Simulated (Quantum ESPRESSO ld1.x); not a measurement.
Results of a calculation; reference values are marked as such.
Th, 90 electrons, occupied as [Rn] 6d1 7s2 7f1 (not the ground configuration).

Level of theory: scalar-relativistic Kohn-Sham, LDA (Slater exchange, Perdew-Zunger correlation), spin-polarised, spherical densities, point nucleus; open shells are filled with parallel spins first (ld1.x of Quantum ESPRESSO 7.5).

Energy parts (eV):
| part | energy |
|---|---|
| total | -719307.6 |
| kinetic | 839218.0 |
| electron-nucleus | -1814673.1 |
| Hartree | 268120.4 |
| exchange-correlation | -11972.8 |

Orbitals (lengths in bohr, moments of r in powers of bohr; <r^-3> diverges for s and p1/2; r(max) is where P^2 peaks):
orbital  occ.  eigenvalue (eV)   <r^-3>       <r^4>      <r>  r(max)
1s down     1          -109988        -   2.197e-07  0.01409  0.0085
1s up       1          -109988        -   2.197e-07  0.01409  0.0085
2s up       1         -20401.7        -  0.00003043  0.05921   0.050
2s down     1         -20401.7        -  0.00003043  0.05921   0.050
2p up       3         -17072.4    43280  0.00002717  0.05488   0.042
2p down     3         -17072.4    43280  0.00002717  0.05488   0.042
3s up       1         -5117.66        -    0.001077   0.1528   0.141
3s down     1         -5117.65        -    0.001077   0.1528   0.141
3p up       3         -4188.69    10410    0.001266   0.1566   0.144
3p down     3         -4188.68    10410    0.001266   0.1566   0.144
3d up       5         -3356.47     1179   0.0009749   0.1422   0.118
3d down     5         -3356.46     1179   0.0009749   0.1422   0.118
4s up       1         -1290.50        -     0.02210   0.3318   0.314
4s down     1         -1290.49        -     0.02210   0.3318   0.314
4p up       3         -986.869     2704     0.03048   0.3567   0.336
4p down     3         -986.854     2704     0.03048   0.3567   0.336
4d up       5         -672.626    277.7     0.03871   0.3709   0.340
4d down     5         -672.609    277.7     0.03871   0.3709   0.340
4f up       7         -335.939    61.19     0.04687   0.3703   0.295
4f down     7         -335.921    61.19     0.04687   0.3703   0.295
5s up       1         -289.565        -      0.4135   0.6967   0.657
5s down     1         -289.520        -      0.4135   0.6967   0.657
5p up       3         -196.744    623.1      0.6839   0.7847   0.734
5p down     3         -196.699    623.1      0.6838   0.7847   0.734
5d up       5         -97.1602    51.22       1.458   0.9291   0.835
5d down     5         -97.1095    51.23       1.455   0.9289   0.835
6s up       1         -52.3422        -       9.706    1.529    1.41
6s down     1         -52.1395        -       9.620    1.526    1.41
6p up       3         -29.5559    105.7       22.39    1.863    1.67
6p down     3         -29.2290    106.7       22.17    1.858    1.67
7s up       1          -9.1023        -       336.1    3.693    3.32
7s down     1          -8.7630        -       350.6    3.729    3.35
6d up       1          -8.5155    4.769       142.6    2.847    2.36
6d down     0          -8.0923    4.747       148.9    2.865    2.36
7f up       1          -0.3866  0.01232      907700    26.55    29.7
7f down     0          -0.3141  0.01384      954700    25.77    30.6

The highest occupied level is 7f up at -0.387 eV. The configuration is held as typed, so some empty levels lie below it. Spin moment in Bohr magnetons: 2. The density falls to 0.001 e/bohr^3 at r = 5.12 bohr. Summed over all electrons, <r^2> = 901.1 bohr^2, which gives a Langevin (diamagnetic) susceptibility term of -714 x 10^-6 cm^3/mol.

Timing: the run behind this needed 1.1 s (wall time) on one thread (processor not recorded).
